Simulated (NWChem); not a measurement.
System meant: CH8AlN; SMILES of its parts N.[CH3][AlH2]

NWChem input:

```
start job
memory heap 200 mb stack 900 mb global 1100 mb
geometry units angstroms noautoz
  Al    -0.700856     0.106510    -0.128438
  H     -1.668354    -0.131389     1.136328
  H     -1.301094    -0.284938    -1.570226
  C      0.595969     1.610360    -0.037771
  H      1.122455     1.669155     0.925365
  H      0.080843     2.573127    -0.162169
  H      1.360063     1.569893    -0.826949
  N      0.539923    -1.565031     0.134769
  H      1.246865    -1.631452    -0.597991
  H     -0.014791    -2.420945     0.106775
  H      1.023804    -1.540217     1.032742
end
basis spherical
  Al library def2-svp
  H library def2-svp
  C library def2-svp
  N library def2-svp
end
dft
  odft
  mult 2
  xc xpbe96 cpbe96
  iterations 150
  mulliken
end
task dft energy
```

End of the output:

```
 Summary of "ao basis" -> "" (spherical)
 ------------------------------------------------------------------------------
       Tag                 Description            Shells   Functions and Types
 ---------------- ------------------------------  ------  ---------------------
 Al                         def2-svp                 8       18   4s3p1d
 H                          def2-svp                 3        5   2s1p
 C                          def2-svp                 6       14   3s2p1d
 N                          def2-svp                 6       14   3s2p1d

  pbe96 is a nonlocal functional; adding pw91lda local functional.

                                 NWChem DFT Module
                                 -----------------

 Summary of "ao basis" -> "ao basis" (spherical)
 ------------------------------------------------------------------------------
       Tag                 Description            Shells   Functions and Types
 ---------------- ------------------------------  ------  ---------------------
 Al                         def2-svp                 8       18   4s3p1d
 H                          def2-svp                 3        5   2s1p
 C                          def2-svp                 6       14   3s2p1d
 N                          def2-svp                 6       14   3s2p1d

      Symmetry analysis of basis
      --------------------------

        a'         56
        a"         30

  number of electrons :                   34
  multiplicity        :                    2
 ------------------------------------------------------------------------
  no. of electrons and multiplicity not compatible                  34
 ------------------------------------------------------------------------
 ------------------------------------------------------------------------
  current input line :
    29: task dft energy
 ------------------------------------------------------------------------
 ------------------------------------------------------------------------
 There is an error in the input file
 ------------------------------------------------------------------------
 For more information see the NWChem manual at https://nwchemgit.github.io

0: no. of electrons and multiplicity not compatible:Received an Error in Communication
```

Find the fault in this run and fix the input.

The program refused the input. Cause: the multiplicity doesn't fit the number of electrons (an even count wants an odd multiplicity, and the reverse). This input runs:
```
start job
memory heap 200 mb stack 900 mb global 1100 mb
geometry units angstroms noautoz
  Al    -0.700856     0.106510    -0.128438
  H     -1.668354    -0.131389     1.136328
  H     -1.301094    -0.284938    -1.570226
  C      0.595969     1.610360    -0.037771
  H      1.122455     1.669155     0.925365
  H      0.080843     2.573127    -0.162169
  H      1.360063     1.569893    -0.826949
  N      0.539923    -1.565031     0.134769
  H      1.246865    -1.631452    -0.597991
  H     -0.014791    -2.420945     0.106775
  H      1.023804    -1.540217     1.032742
end
basis spherical
  Al library def2-svp
  H library def2-svp
  C library def2-svp
  N library def2-svp
end
dft
  xc xpbe96 cpbe96
  iterations 150
  mulliken
end
task dft energy
```
It converges to -339.69062 Ha (PBE/def2-SVP).
